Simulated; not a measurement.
Results of a calculation; reference values are marked as such.
Kinetic energies: the exact non-interacting value of the Kohn-Sham orbitals and orbital-free approximations, in hartree. Species: As [Ar] 3d10 4s2 4p3; Sb [Kr] 4d10 5s2 5p3; Bi3+ [Hg]; Rf3+ [Rn] 5f14 7s1. Level of theory: non-relativistic Kohn-Sham, exchange-only PBE, spin-polarised, spherical densities, point nucleus (a radial shooting solver on a logarithmic mesh with Libxc functionals). Every spin shell is full or empty, so the densities are truly spherical. Functionals are evaluated on that one density, not self-consistently.

functional,As,Sb,Bi3+,Rf3+
exact,2233.97,6312.75,20092.6,34333.3
Thomas-Fermi,2097.9,5980.8,19177,32881
TF + vW,3164.8,8586.9,26204,44005
TF + vW/5,2311.3,6502.0,20583,35106
LC94,2233.5,6317.3,20099,34348
APBEK,2235.4,6320.6,20103,34353
revAPBEK,2240.4,6331.8,20130,34394
Thakkar,2222.7,6276.5,19936,34045
Pearson,2208.0,6255.5,19928,34074
PG1,2631.8,7256.7,22551,38186
DePristo-Kress,2231.3,6306.9,20054,34267
Ernzerhof,2224.5,6287.7,19999,34180

Timing: 4 timed runs behind this needed 0.26 to 0.51 s of wall time each, on one thread (processor not recorded).
